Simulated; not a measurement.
Program: an electronic-structure code.

Input:

```yaml
crystal:
  periodic: [false, false, false]
  atoms:
    - { symbol: W, position_ang: [-0.558596, -0.570535, 0.369128] }
    - { symbol: H, position_ang: [0.088533, 0.103439, 1.7973] }
    - { symbol: H, position_ang: [1.04299, -0.177314, 0.193907] }
    - { symbol: H, position_ang: [-0.201852, 1.038234, 0.182827] }
    - { symbol: H, position_ang: [-1.704211, 0.331337, -0.501037] }
    - { symbol: H, position_ang: [0.376298, -1.701842, -0.484787] }
    - { symbol: H, position_ang: [-0.014756, -0.026519, -1.097707] }
    - { symbol: F, position_ang: [1.891369, 1.966727, 1.241008] }
    - { symbol: H, position_ang: [1.238227, 1.284574, 1.206261] }
basis:
  gaussian: { orbitals: def2-SVP }
hamiltonian:
  xc: pbe
neb:
  order_check: false
  images: 0
  f_tol: 0.05
  max_iterations: 8
  climbing: false
  final_atoms:
    - { symbol: W, position_ang: [0.59581496, 0.61419527, 0.15585807] }
    - { symbol: H, position_ang: [-0.52802542, -0.55353273, 0.98683934] }
    - { symbol: H, position_ang: [1.54266274, -0.44450605, 1.08608671] }
    - { symbol: H, position_ang: [-0.49758416, 1.537033, 1.0690697] }
    - { symbol: H, position_ang: [-1.07831322, 0.38952926, -0.09394827] }
    - { symbol: H, position_ang: [0.41052181, -1.06874637, -0.07863279] }
    - { symbol: H, position_ang: [-0.0104847, -0.0220549, -1.27787193] }
    - { symbol: F, position_ang: [1.80182221, 1.85285881, -0.62043669] }
    - { symbol: H, position_ang: [-0.0784122, -0.05667529, 1.67993587] }
  initial_path:
    images:
      - { positions_ang: [[-0.558596, -0.570535, 0.369128], [0.088533, 0.103439, 1.7973], [1.04299, -0.177314, 0.193907], [-0.201852, 1.038234, 0.182827], [-1.704211, 0.331337, -0.501037], [0.376298, -1.701842, -0.484787], [-0.014756, -0.026519, -1.097707], [1.891369, 1.966727, 1.241008], [1.238227, 1.284574, 1.206261]] }
      - { positions_ang: [[-0.3984529, -0.40838305, 0.26392846], [0.06288346, 0.07605826, 1.87547144], [1.23695728, -0.12473358, 0.13950306], [-0.1464093, 1.23215193, 0.12833338], [-1.70816951, 0.2330339, -0.35835042], [0.27210206, -1.70787375, -0.34348788], [-0.00924907, -0.02231896, -1.27523237], [1.75253315, 1.82775173, 1.07882549], [1.09580682, 1.14241452, 1.39790882]] }
      - { positions_ang: [[-0.2383098, -0.2462311, 0.15872893], [0.03723393, 0.04867751, 1.95364288], [1.43092455, -0.07215315, 0.08509912], [-0.0909666, 1.42606986, 0.07383976], [-1.71212802, 0.1347308, -0.21566383], [0.16790613, -1.7139055, -0.20218875], [-0.00374214, -0.01811892, -1.45275774], [1.61369731, 1.68877646, 0.91664298], [0.95338664, 1.00025504, 1.58955665]] }
      - { positions_ang: [[-0.07816671, -0.08407916, 0.05352939], [0.01158439, 0.02129677, 2.03181433], [1.62489183, -0.01957273, 0.03069518], [-0.03552389, 1.61998779, 0.01934613], [-1.71608652, 0.03642771, -0.07297725], [0.06371019, -1.71993725, -0.06088963], [0.00176479, -0.01391889, -1.63028311], [1.47486146, 1.54980119, 0.75446048], [0.81096646, 0.85809556, 1.78120447]] }
      - { positions_ang: [[0.08674914, 0.08516803, 0.02306226], [-0.07649538, -0.07255634, 1.91603423], [1.69627365, -0.05774302, 0.15814943], [-0.07777134, 1.69124479, 0.14595223], [-1.62667256, 0.04474089, -0.01482172], [0.06859931, -1.62949501, -0.0028676], [0.00237498, -0.01328116, -1.65602096], [1.46206906, 1.53353431, 0.48853981], [0.62287514, 0.66648852, 1.84887231]] }
      - { positions_ang: [[0.25643775, 0.26151044, 0.06732753], [-0.2270054, -0.2328818, 1.6063026], [1.64507001, -0.18666403, 0.46746185], [-0.21770895, 1.63984086, 0.45365806], [-1.44388611, 0.15967035, -0.04119724], [0.18257348, -1.4425788, -0.02812266], [-0.00191158, -0.01620574, -1.52997128], [1.57532011, 1.63997581, 0.11888097], [0.3891127, 0.42543391, 1.79256016]] }
      - { positions_ang: [[0.42612636, 0.43785286, 0.1115928], [-0.37751541, -0.39320726, 1.29657097], [1.59386637, -0.31558504, 0.77677428], [-0.35764656, 1.58843693, 0.76136388], [-1.26109967, 0.2745998, -0.06757275], [0.29654765, -1.25566258, -0.05337773], [-0.00619814, -0.01913032, -1.4039216], [1.68857116, 1.74641731, -0.25077786], [0.15535025, 0.18437931, 1.73624801]] }
      - { positions_ang: [[0.59581496, 0.61419527, 0.15585807], [-0.52802542, -0.55353273, 0.98683934], [1.54266274, -0.44450605, 1.08608671], [-0.49758416, 1.537033, 1.0690697], [-1.07831322, 0.38952926, -0.09394827], [0.41052181, -1.06874637, -0.07863279], [-0.0104847, -0.0220549, -1.27787193], [1.80182221, 1.85285881, -0.62043669], [-0.0784122, -0.05667529, 1.67993587]] }
```

Run as:

```bash
$ dft run input.yaml --threads 1 --pin off --max-ram 2048MiB --backend cpu --events-out ev --progress --plain --runs-dir out
```

What happens when this is run?

The input was rejected before any iteration.

```
Error: 2 input errors — fix all and re-run
  1. invalid value for `neb.images`: must be ≥ 1; got 0
  2. invalid value for `neb.initial_path`: its number of entries is 8 where neb.images is 0 — a listed band holds both endpoints and every movable image in path order, neb.images + 2 = 2 entries, and is never re-spaced: set neb.images to 6, or list 2 entries
```

Cost: the PBE/def2-SVP path search behind this (9 atoms in its input) lasted 0.04 s of wall time on one thread of AMD EPYC 7R43 (Zen 3). The host was shared, so the time is rough. The program was a development build.
